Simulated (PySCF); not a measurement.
Isomers of C5H8O2. Theory: TDDFT wB97X-D/def2-SVPD, vertical, gas phase, core orbitals frozen in the response in PySCF. Geometries: GFN2-xTB; one conformer of each isolated species. Triplets are in the Tamm–Dancoff approximation.

A. `COC(C(C)=O)=C`
B. `CC(=O)CC(C)=O`
C. `O[C@H]1C=CCOC1`
D. `O(C)C(=O)C1CC1`

Lowest singlet levels (six at most, fewer where fewer were computed) with oscillator strengths:

1. 6.08 eV (f 0.000); 8.02 eV (f 0.315); 8.16 eV (f 0.031); 8.26 eV (f 0.008); 8.37 eV (f 0.146); 8.77 eV (f 0.018); T1 5.64 eV
2. 4.02 eV (f 0.000); 5.26 eV (f 0.137); 7.04 eV (f 0.047); 7.62 eV (f 0.000); 7.67 eV (f 0.036); 7.70 eV (f 0.003); T1 3.40 eV
3. 6.34 eV (f 0.021); 7.15 eV (f 0.008); 7.26 eV (f 0.238); 7.54 eV (f 0.054); 7.59 eV (f 0.011); 7.97 eV (f 0.032); T1 4.54 eV
4. 4.31 eV (f 0.007); 4.50 eV (f 0.000); 6.52 eV (f 0.000); 7.06 eV (f 0.089); 7.57 eV (f 0.099); 7.85 eV (f 0.013); T1 3.76 eV

Question: Match each spectrum to its molecule.

Answer: 1 = D, 2 = A, 3 = C, 4 = B.
- A: S1 at 4.02 eV, HOMO-1→LUMO (96%); Löwdin shares by element: HOMO carbon 55% or more, oxygen 31%; LUMO carbon 59% or more, oxygen 23% or more (atoms not listed hold the other 18%); HOMO -9.01 and LUMO 0.34 eV; point group Cs, 2 of its 6 listed states under f = 0.0005.
- B: S1 at 4.31 eV, HOMO→LUMO (82%), HOMO-1→LUMO+1 (16%); Löwdin shares by element: HOMO oxygen 60%, carbon 20% or more (atoms not listed hold the other 20%); LUMO carbon 39% or more, oxygen 37% (atoms not listed hold the other 24%); HOMO -9.40 and LUMO 0.43 eV; point group C2, 2 of its 6 listed states under f = 0.0005.
- C: S1 at 6.34 eV, HOMO→LUMO (80%), HOMO-1→LUMO (17%); Löwdin shares by element: HOMO oxygen 43%, carbon 24% or more (atoms not listed hold the other 33%); LUMO carbon 67% or more, oxygen 6% or more (atoms not listed hold the other 26%); HOMO -9.16 and LUMO 1.80 eV.
- D: S1 at 6.08 eV, HOMO→LUMO (95%); Löwdin shares by element: HOMO oxygen 76%, carbon 18% or more; LUMO carbon 41% or more, oxygen 39% (atoms not listed hold the other 20%); HOMO -10.03 and LUMO 2.06 eV; point group Cs, 1 of its 6 listed states under f = 0.0005.

Time and hardware: 4 timed runs behind this (TDDFT wB97X-D/def2-SVPD; inputs of 15 atoms) took 32 to 72 s of wall time each, on one thread (processor not recorded).
